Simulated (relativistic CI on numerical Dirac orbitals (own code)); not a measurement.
## Sensitivity of the levels of Rf LXXXVIII to α and to the nuclear radius

These numbers are calculated, not measured: Dirac-Coulomb-Breit CI, KLI orbitals optimised for each configuration, derivatives by finite differences, unscaled Slater integrals, QED left out (own radial code, finite nucleus).

CI space (outside the closed core [Ne]): 3s²3p⁵, 3s²3p⁴3d, 3s3p⁶, 3s²3p³3d², 3s3p⁵3d, 3p⁵3d², 3s3p⁴3d², 3p⁶3d. Levels of other configurations are missing.

With x = (α/α₀)² − 1 an excitation energy changes as ω = ω₀ + qx; K = 2q/ω₀ is the relative enhancement. Terms are leading LS components, so labels can repeat. The field-shift factor is F = δν/δ⟨r²⟩ for the transition from the lowest level.

Lowest level 3s²3p⁵ ²P°3/2.

```tsv
Level	ω₀ (cm⁻¹)	q (cm⁻¹)	F (GHz/fm²)
3s²3p⁴3d ²D3/2	3028053	344900	324
3s²3p⁴3d ⁴D5/2	3114915	340200	333
3s²3p⁴3d ⁴P1/2	3126638	352300	291
3s²3p⁴3d ²F7/2	3126666	311700	339
3s²3p⁴3d ²D3/2	3406152	357900	357
3s²3p⁴3d ²F7/2	6095028	3.531e+06	812
3s²3p⁴3d ⁴F9/2	6113153	3.518e+06	837
3s²3p³3d² ⁴F°3/2	6218435	712800	733
3s²3p⁴3d ²P1/2	6242928	3.574e+06	677
3s²3p³3d² ²F°5/2	6301305	707300	718
3s²3p³3d² ²G°7/2	6303064	684900	745
3s²3p³3d² ⁴D°1/2	6312418	720200	686
3s²3p⁴3d ²D5/2	6493604	3.568e+06	827
```

At this charge energies of transitions that change n are usually good to better than 1 %, and those within a shell (Δn = 0) to a few per cent.

(1) Which transition from the lowest level has the largest |K|?

## Answers

(1) 3s²3p⁴3d ²F7/2 at 6095028 cm⁻¹, K = 1.16.
